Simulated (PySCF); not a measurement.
Predicted microwave data (PBE0/pcSseg-1 in PySCF (dipole) on a GFN2-xTB geometry, gas phase) for one isomer of C6H8N2S:

- Rotational constants: A = 2743, B = 1070, C = 823.2 MHz
- Dipole components: |μa| = 0.40 D, |μb| = 4.07 D, |μc| = 0.04 D
- Inertial defect: -42.54 u·Å²
- κ: -0.74

Problem. Which candidate fits, each taken in the one conformer that was computed?
A. `[H]/[N:4]=[CH:3]/[C:2](=[CH2:1])[C@H:5]1[CH2:6][C:7](=[S:8])[NH:9]1` with C1–C2–C3–N4 -177°, C1–C2–C5–C6 -70°
B. `[CH2:1]=[CH:2][c:3]1[n:4][n:5][s:6][c:7]1[CH2:8][CH3:9]` with C1–C2–C3–N4 -1°, S6–C7–C8–C9 -93°
C. `[CH3:1][c:2]1[s:3][n:4][n:5][c:6]1[CH:7]1[CH2:8][CH2:9]1` with N5–C6–C7–C8 36°
D. `[CH3:1][c:2]1[n:3][n:4][s:5][c:6]1[CH:7]1[CH2:8][CH2:9]1` with S5–C6–C7–C8 35°
E. `[CH3:1][c:2]1[n:3][n:4][c:5]([CH:6]2[CH2:7][CH2:8]2)[s:9]1` with N4–C5–C6–C7 -146°

Solution. C. It is Cc1snnc1C1CC1, an asymmetric top. The candidates at the same level (rigid rotor, commonest isotopes):

| SMILES | A (MHz) | B (MHz) | C (MHz) | μa (D) | μb (D) | μc (D) | Δ (u·Å²) | point group | rotor |
| --- | --- | --- | --- | --- | --- | --- | --- | --- | --- |
| Cc1nnsc1C1CC1 | 2274 | 1272 | 875.8 | 4.15 | 2.14 | 0.00 | -42.61 | Cs | asymmetric top |
| Cc1nnc(C2CC2)s1 | 3778 | 944.1 | 806.7 | 1.13 | 3.09 | 0.00 | -42.56 | Cs | near-prolate asymmetric top |
| [H]/N=C/C(=C)[C@H]1CC(=S)N1 | 3945 | 698.9 | 645.8 | 5.55 | 1.26 | 0.29 | -68.64 | C1 | near-prolate asymmetric top |
| Cc1snnc1C1CC1 | 2743 | 1070 | 823.2 | 0.40 | 4.07 | 0.04 | -42.54 | – | asymmetric top |
| C=Cc1nnsc1CC | 1740 | 1402 | 826.7 | 1.25 | 3.83 | 0.70 | -39.72 | C1 | asymmetric top |

`Cc1nnc(C2CC2)s1` has A 38 % too high; `[H]/N=C/C(=C)[C@H]1CC(=S)N1` has A 44 % too high; `C=Cc1nnsc1CC` has A 37 % too low; `Cc1nnsc1C1CC1` has B 19 % too high. No structure here is proved a minimum.

Time and hardware: 5 timed runs behind this (PBE0/pcSseg-1 NMR shielding; inputs of 17 atoms) took 31 s to 2 min of wall time each (median 57 s), on one thread of various Arm Neoverse and Intel Xeon processors (where recorded). Some hosts were shared with other jobs.
